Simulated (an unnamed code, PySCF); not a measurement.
Stepwise substitution at one centre (C SiH3-C2H5). Gas-phase values, no solvent. One relaxed conformer stands for each flexible species; it need not be the lowest. Strings in code marks are SMILES.

Quantity: redistribution energy (mixed species minus the weighted end members), in kcal/mol.

Level 1: frozen-core MP2/cc-pVDZ // PBE0-D3(BJ)/def2-SVP (unnamed code)
Level 2: B3LYP/3-21G // PBE0-D3(BJ)/def2-SVP (PySCF)
Level 3: PBE/6-31G* // PBE0-D3(BJ)/def2-SVP (PySCF)
Level 4: HF/STO-3G // PBE0-D3(BJ)/def2-SVP (PySCF)

```
species                                                                                               level 1  level 2  level 3  level 4
----------------------------------------------------------------------------------------------------  -------  -------  -------  -------
3 of 4 SiH3 replaced by C2H5: `C(CC)([SiH3])(CC)CC`                                                         ?        ?     5.68     3.84
1 of 4 SiH3 replaced by C2H5: `[SiH3]C(CC)([SiH3])[SiH3]` (C–C–C–Si torsion 62°)                         6.94        ?     6.16     3.53
2 of 4 SiH3 replaced by C2H5: `C(C)C(CC)([SiH3])[SiH3]` (C–C–C–Si torsion 56°, Si–C–C–C torsion 58°)     9.27     6.60     8.12     5.04
```

Task: What belongs in the gaps?

Result: 
- 3 of 4 SiH3 replaced by C2H5: `C(CC)([SiH3])(CC)CC`, level 1: 6.73
- 3 of 4 SiH3 replaced by C2H5: `C(CC)([SiH3])(CC)CC`, level 2: 3.92
- 1 of 4 SiH3 replaced by C2H5: `[SiH3]C(CC)([SiH3])[SiH3]` (C–C–C–Si torsion 62°), level 2: 5.37
